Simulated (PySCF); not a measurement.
# Two-component Hartree-Fock for Ac⁶¹⁺ (actinium, charge +61)

Start: [Ar] 3d10. Calculated with PySCF 2.14 in an uncontracted even-tempered set (15 s from 19 bohr⁻², ratio 2.8; 13 p from 25 bohr⁻², ratio 2.8; 8 d from 25 bohr⁻², ratio 2.8; 3 f from 92 bohr⁻², ratio 3): generalised Hartree-Fock with the X2C-1e Hamiltonian and a Gaussian nucleus; one run each with spin-orbit coupling (SO) switched off, then screened by Boettger's factors.

| spinor shell | electrons | ε, spin-free (eV) | ε, screened SO (eV) | weight of nominal j (screened SO) | rms radius, screened SO (bohr) |
| --- | --- | --- | --- | --- | --- |
| 1s1/2 | 2 | -111215.3 | -111155.9 | 1.000 | 0.0161 |
| 2s1/2 | 2 | -23706.3 | -23688.8 | 1.000 | 0.0649 |
| 2p1/2 | 2 | -20553.4 | -22952.8 | 1.000 | 0.0545 |
| 2p3/2 | 4 | -20553.4 | -19681.3 | 1.000 | 0.0635 |
| 3s1/2 | 2 | -8551.7 | -8546.9 | 1.000 | 0.163 |
| 3p1/2 | 2 | -7643.0 | -8223.7 | 1.000 | 0.155 |
| 3p3/2 | 4 | -7643.0 | -7426.7 | 1.000 | 0.172 |
| 3d3/2 | 4 | -6840.7 | -6939.6 | 1.000 | 0.148 |
| 3d5/2 | 6 | -6840.7 | -6773.9 | 1.000 | 0.152 |

```
   quantity     spin-free   screened SO
E (hartree)  -22481.46121  -22545.27585
        M_J             0             0
       ⟨J²⟩         0.000         0.000
       ⟨L²⟩         0.000         0.144
       ⟨S²⟩         0.000         0.144
```

Breit and QED terms are absent; they matter most for the inner s and p1/2 levels.

Densities and radii are taken from the X2C orbitals without a picture-change correction, which distorts them close to the nucleus.

Without spin-orbit coupling the j labels of p, d and f shells carry no meaning; the spin-free column gives the mean over the occupied spinors of each nl shell.
